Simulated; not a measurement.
Start from `CC(C)[NH][InH][F]` and change one atom or group to get `BNC(C)C`.

PBE0-D4/def2-TZVP geometries, multiplicity 1. Each molecule was computed in one conformer, which needn't be the lowest.

Elements past krypton have def2 core potentials.

```csv
property,`CC(C)[NH][InH][F]`
size of the dipole moment (B3LYP/def2-TZVPP) / D,3.60
size of the dipole moment (ωB97M-V/def2-TZVPP) / D,3.52
HOMO–LUMO gap (PBE0/def2-TZVPP) / eV,5.75
LUMO energy (PBE0/def2-TZVPP) / eV,-0.99
LUMO energy (PBE/def2-TZVPP) / eV,-1.68
HOMO energy (PBE/def2-TZVPP) / eV,-5.50
```

Give the same properties after the change, and the shifts. (Best estimate.)

Computed: 
```csv
property,`BNC(C)C`,shift
size of the dipole moment (B3LYP/def2-TZVPP) / D,2.10,-1.50
size of the dipole moment (ωB97M-V/def2-TZVPP) / D,2.09,-1.43
HOMO–LUMO gap (PBE0/def2-TZVPP) / eV,8.10,2.35
LUMO energy (PBE0/def2-TZVPP) / eV,0.27,1.26
LUMO energy (PBE/def2-TZVPP) / eV,-0.67,1.01
HOMO energy (PBE/def2-TZVPP) / eV,-6.57,-1.07
```

With PBE0 the HOMO falls by 1.08 eV and the LUMO rises by 1.26 eV, so the gap widens by about 2.34 eV. PBE moves the HOMO by -1.07 eV and ωB97M-V by -1.12 eV. Dipoles are sizes alone; their direction can turn.

B3LYP here is the variant with VWN-RPA as its local correlation; programs differ in this.

Positive LUMOs are unbound, so they and the gaps depend on the basis.

Wall times of runs on species here (15 atoms): PBE0-D4/def2-TZVPP single point (2 runs), 2.7 to 4.5 s each on 2 to 4 threads, plus one NVIDIA H100 GPU for one of the runs; PBE0-D4/def2-TZVP vibrational analysis, 2.9 min on 4 threads. They ran on AMD EPYC 7R13 or Arm Neoverse V2. The hosts and some GPUs were shared with other jobs. The program was a development build.
